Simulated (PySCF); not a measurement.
Cartesian coordinates in Å; atom numbers follow the order of the lines, from 1:
```xyz
10

O    -0.545    0.281   -1.029
C    -0.526   -0.679   -1.757
C     0.732   -1.203   -2.379
Si    2.213   -0.137   -1.889
Br    3.998   -1.062   -2.869
H    -1.472   -1.228   -1.998
H     0.619   -1.244   -3.478
H     0.887   -2.253   -2.072
H     2.084    1.251   -2.402
H     2.449   -0.160   -0.422
```

Geometry: PBE0-D3(BJ)/def2-SVP; GIAO shifts from PySCF 2.14, gas phase, non-relativistic, averaged over equivalent atoms.

At PBE0/cc-pVDZ (112 basis functions, 14 s wall time on 1 thread of an Arm Neoverse V1, shared host):
```tsv
atoms	δ (ppm)
O1	667.8
C2	195.5
C3	37.1
Si4	-9.5
Br5	-205.5
H6	9.79
H9/H10	5.28
H7/H8	2.28
```

Referencing at the same level of theory: ¹⁷O (σ = 343.34 ppm) against H2O; ¹³C (σ = 196.75 ppm), ²⁹Si (σ = 418.61 ppm), ¹H (σ = 31.29 ppm) against TMS; ⁷⁹Br (σ = 2626.51 ppm) against HBr.

Task: Estimate the result of repeating the calculation with BP86/pcSseg-2.

Result: 
```
 atoms  δ at BP86/pcSseg-2  change
    O1               688.9   +21.1
    C2               210.7   +15.2
    C3                42.5    +5.4
   Si4               -13.6    -4.1
   Br5              -166.3   +39.2
    H6               10.38   +0.59
H9/H10                5.55   +0.27
 H7/H8                2.63   +0.35
```

Chemical shifts δ = σref − σ; H2O for ¹⁷O (326.07 ppm); ¹³C (179.17 ppm), ²⁹Si (322.05 ppm), ¹H (31.23 ppm) against TMS; ⁷⁹Br (2556.36 ppm) against HBr, all at this level.

The largest change is at Br5 (bromine bonded to Si). Cost: 284 basis functions, 43 s wall time on 1 thread of an Arm Neoverse V2, shared host.

Relativistic effects, spin–orbit coupling among them, are left out; they matter for Br and for the light atoms bonded to it. Unscaled 17O shifts of doubly bonded oxygen tend to come out too high, by tens of ppm or more. Experimental scales use liquid or dissolved standards, which lie at an offset from isolated H2O (liquid H2O: subtract about 36 ppm).
